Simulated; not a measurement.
Species: Ac58+. Configuration: [Ar] 3d10 4s2 4p1.

Method: non-relativistic Kohn-Sham, PBE, spin-polarised, spherical densities, point nucleus; open shells are filled with parallel spins first (spin-orbit coupling, left out, can overturn this in heavy ions); relativity is left out, which matters for an element this heavy; computed with a radial shooting solver on a logarithmic mesh with Libxc functionals.

Energy parts (eV):
total: -571393.02
kinetic: 571345.88
electron-nucleus: -1231360.08
Hartree: 96239.79
exchange-correlation: -7618.62

Orbitals (lengths in bohr, moments of r in powers of bohr; <r^-3> diverges for s and p1/2):
orbital,occ.,eigenvalue (eV),<r^-3>,<r^4>
1s up,1,-97126.57,-,3.746e-07
1s down,1,-97125.27,-,3.746e-07
2s up,1,-19450.35,-,0.00005832
2s down,1,-19449.67,-,0.00005831
2p up,3,-18921.38,25470,0.00003617
2p down,3,-18920.25,25470,0.00003617
3s up,1,-7135.641,-,0.001717
3s down,1,-7134.205,-,0.001715
3p up,3,-6889.715,6012,0.001478
3p down,3,-6888.158,6013,0.001476
3d up,5,-6442.021,1089,0.0009255
3d down,5,-6440.695,1089,0.0009242
4s up,1,-3636.245,-,0.02097
4s down,1,-3628.706,-,0.02099
4p up,1,-3525.594,2130,0.02016
4p down,0,-3518.152,2132,0.02018

The highest occupied level is 4p up at -3525.6 eV. Summed over all electrons, <r^2> = 0.8971 bohr^2, which gives a Langevin (diamagnetic) susceptibility term of -0.71 x 10^-6 cm^3/mol. Spin moment in Bohr magnetons: 1.

Cost: the calculation behind this took 0.12 s of wall time on one thread (processor not recorded).
